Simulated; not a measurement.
The zirconium ion Zr3+, 37 electrons, occupied as [Kr] 4d0.5 5p0.5 (fractional occupations, a model configuration). Calculated with a radial shooting solver on a logarithmic mesh with Libxc functionals: scalar-relativistic Kohn-Sham, PW91, spin-polarised, spherical densities, finite nucleus; open shells are filled with parallel spins first (spin-orbit coupling, left out, can overturn this in heavy ions); Fermi nuclear charge, rms radius 4.2694 fm.

X-ray form factor f0, the Fourier transform of the density (f0(0) = 37):

sin(theta)/lambda (1/angstrom)  f0 (electrons)
0.05                                    36.498
0.1                                     35.162
0.15                                    33.334
0.2                                     31.295
0.25                                    29.215
0.3                                     27.208
0.4                                     23.681
0.5                                     20.899
0.6                                     18.663
0.8                                     14.970
1                                       11.882
1.25                                     9.021
1.5                                      7.249
2                                        5.554

Timing: the calculation behind this took 0.3 s of wall time on one thread (processor not recorded).
